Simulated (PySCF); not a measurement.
Isomers of C6H8N2OSi, mass 152.041 u with the commonest isotopes. Computed with PBE0-D3(BJ)/def2-SVP geometry optimisation, gas phase in PySCF 2.14.0. One conformer each, none proved a minimum here; rigid rotors.

Task: Order these by rotational constant C, smallest first.
A. `[CH:1]#[C:2][c:3]1[c:4]([O:5][SiH3:6])[cH:7][n:8][n:9]1[CH3:10]` with C3–C4–O5–Si6 -177°
B. `[CH:1]#[C:2][Si@H:3]([O:4][CH3:5])[n:6]1[cH:7][cH:8][n:9][cH:10]1` with C2–Si3–O4–C5 35°, C2–Si3–N6–C7 50°
C. `[CH:1]#[C:2][c:3]1[cH:4][n:5]([SiH2:6][O:7][CH3:8])[cH:9][n:10]1` with C4–N5–Si6–O7 178°, N5–Si6–O7–C8 178°
D. `[N:1]#[C:2][C:3]1([C:4]#[N:5])[CH2:6][O:7][CH2:8][CH2:9][SiH2:10]1` with C2–C3–C6–O7 56°, C3–C6–O7–C8 75°, C6–O7–C8–C9 -71°, O7–C8–C9–Si10 56°

Result: C (455.3 MHz), A (566.7 MHz), B (640.8 MHz), D (913.9 MHz).

Task: Order these by radius of gyration √(Σ m r²/M), largest first.
A. `[CH:1]#[C:2][Si@H:3]([O:4][CH3:5])[n:6]1[cH:7][cH:8][n:9][cH:10]1` with C2–Si3–O4–C5 35°, C2–Si3–N6–C7 50°
B. `[CH:1]#[C:2][c:3]1[cH:4][n:5]([SiH2:6][O:7][CH3:8])[cH:9][n:10]1` with C4–N5–Si6–O7 178°, N5–Si6–O7–C8 178°
C. `[CH:1]#[C:2][c:3]1[c:4]([O:5][SiH3:6])[cH:7][n:8][n:9]1[CH3:10]` with C3–C4–O5–Si6 -177°
D. `[N:1]#[C:2][C:3]1([C:4]#[N:5])[CH2:6][O:7][CH2:8][CH2:9][SiH2:10]1` with C2–C3–C6–O7 56°, C3–C6–O7–C8 75°, C6–O7–C8–C9 -71°, O7–C8–C9–Si10 56°

Result: B (2.708 Å), C (2.428 Å), A (2.378 Å), D (2.139 Å).

Task: Order these by dipole moment, largest first.
A. `[CH:1]#[C:2][Si@H:3]([O:4][CH3:5])[n:6]1[cH:7][cH:8][n:9][cH:10]1` with C2–Si3–O4–C5 35°, C2–Si3–N6–C7 50°
B. `[CH:1]#[C:2][SiH2:3][n:4]1[cH:5][n:6][cH:7][c:8]1[O:9][CH3:10]` with C2–Si3–N4–C5 0°, C7–C8–O9–C10 1°
C. `[CH:1]#[C:2][c:3]1[cH:4][n:5]([SiH2:6][O:7][CH3:8])[cH:9][n:10]1` with C4–N5–Si6–O7 178°, N5–Si6–O7–C8 178°
D. `[CH:1]#[C:2][c:3]1[c:4]([O:5][SiH3:6])[cH:7][n:8][n:9]1[CH3:10]` with C3–C4–O5–Si6 -177°

Result: C (5.55 D), A (5.13 D), B (2.91 D), D (0.76 D).

| SMILES | point group | Ia (u·Å²) | Ib (u·Å²) | Ic (u·Å²) | κ | μa (D) | μb (D) | μc (D) |
| --- | --- | --- | --- | --- | --- | --- | --- | --- |
| C#Cc1c(O[SiH3])cnn1C | near Cs | 260.66 | 640.37 | 891.77 | -0.68 | 0.42 | 0.64 | 0.06 |
| C#C[SiH2]n1cncc1OC | Cs | 229.03 | 658.17 | 877.92 | -0.76 | 0.52 | 2.87 | 0.02 |
| C#C[Si@H](OC)n1ccnc1 | C1 | 254.43 | 676.00 | 788.65 | -0.84 | 4.98 | 1.07 | 0.58 |
| C#Cc1cn([SiH2]OC)cn1 | near Cs | 101.25 | 1017.99 | 1109.96 | -0.98 | 4.88 | 2.64 | 0.03 |
| N#CC1(C#N)COCC[SiH2]1 | C1 | 317.25 | 520.67 | 553.01 | -0.83 | 4.65 | 2.96 | 0.32 |

Cost: 5 timed runs behind this (PBE0-D3(BJ)/def2-SVP geometry optimisation; inputs of 18 atoms) needed 3.2 to 8.4 min of wall time each (median 3.7 min), on one thread of Arm Neoverse N1 or Intel Xeon at 2.7 GHz. The hosts were shared with other jobs.
